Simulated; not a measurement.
C6H5Cl, charge -1, doublet (typed; the unrestricted solution is spin-contaminated), at the geometry of the source list (a state made from the parent by changing its charge; the spin is typed, not shown lowest) (a gas-phase anion, which may not be bound at this level); CCSD/STO-3G run with an electronic-structure code.

A correct input:

The program was given this input:
Input:
```yaml
crystal:
  periodic: [false, false, false]
  atoms:
    - {symbol: Cl, position_ang: [3.04050000, 0.22190000, -0.00160000]}
    - {symbol: C, position_ang: [1.31870000, 0.09620000, -0.00070000]}
    - {symbol: C, position_ang: [0.54890000, 1.24800000, 0.01260000]}
    - {symbol: C, position_ang: [-0.83080000, 1.14080000, 0.01320000]}
    - {symbol: C, position_ang: [-1.43520000, -0.10470000, 0.00070000]}
    - {symbol: C, position_ang: [-0.65640000, -1.24940000, -0.01250000]}
    - {symbol: C, position_ang: [0.72420000, -1.15510000, -0.01320000]}
    - {symbol: H, position_ang: [1.02420000, 2.21660000, 0.02230000]}
    - {symbol: H, position_ang: [-1.43410000, 2.03570000, 0.02350000]}
    - {symbol: H, position_ang: [-2.51190000, -0.18330000, 0.00130000]}
    - {symbol: H, position_ang: [-1.12340000, -2.22240000, -0.02220000]}
    - {symbol: H, position_ang: [1.33510000, -2.04440000, -0.02350000]}
basis:
  gaussian:
    orbitals: STO-3G
total_charge: -1
magnetization: {spin_polarized: true, initial_magnetization: 1}
correlation: {method: ccsd}
```

It converges to -682.07845 Eh. The unrestricted Hartree–Fock reference (S² = 0.998) is a saddle point with respect to orbital rotations; on the lowest stable solution found, CCSD gives -682.07835 Eh.

Edit:
```diff
 correlation: {method: ccsd}
+accuracy: tight
```

What does the program do after this edit?

accuracy has a value that isn't offered. The program stops before any SCF cycle: `Error: YAML parse error: error: line 22 column 1: unknown variant 'tight', expected one of low, medium, high`.

Edit:
```diff
   gaussian:
-    orbitals: STO-3G
+  orbitals: STO-3G
 total_charge: -1
```

What does the program do after this edit?

The block under gaussian lost its indent. The program stops before any SCF cycle: `Error: YAML parse error: error: line 17 column 11: 'gaussian:' is empty; name the basis at 'orbitals', or remove the key`.

Edit:
```diff
     orbitals: STO-3G
-total_charge: -1
 magnetization: {spin_polarized: true, initial_magnetization: 1}
```

Predict the outcome of the edited job.

The total_charge line was left out, so the charge is taken as 0. The program stops before any SCF cycle: `Error: a molecule whose nuclei and cores have a total charge of 58 cannot have a net charge of 0 together with 1 unpaired electrons`.

Edit:
```diff
   atoms:
-    - {symbol: Cl, position_ang: [3.04050000, 0.22190000, -0.00160000]}
+    - {symbol: Cl, position: [3.04050000, 0.22190000, -0.00160000]}
```

What happens when this is run?

position was typed without its unit. The program stops before any SCF cycle: `Error: invalid value for 'crystal.atoms': an atom of a molecule in open space has symbol and position_ang alone`.

Edit:
```diff
 crystal:
-  periodic: [false, false, false]
+  periodic: [true, true, true]
   atoms:
```

Predict the outcome of the edited job.

periodic was left true beside a Gaussian basis. The program stops before any SCF cycle: `Error: YAML parse error: error: line 2 column 3: crystal: missing field 'lattice' (a structure is typed as 'lattice' and 'atoms', a molecule's as 'atoms' in Å alone, or read from a run's directory, 'checkpoint')`.
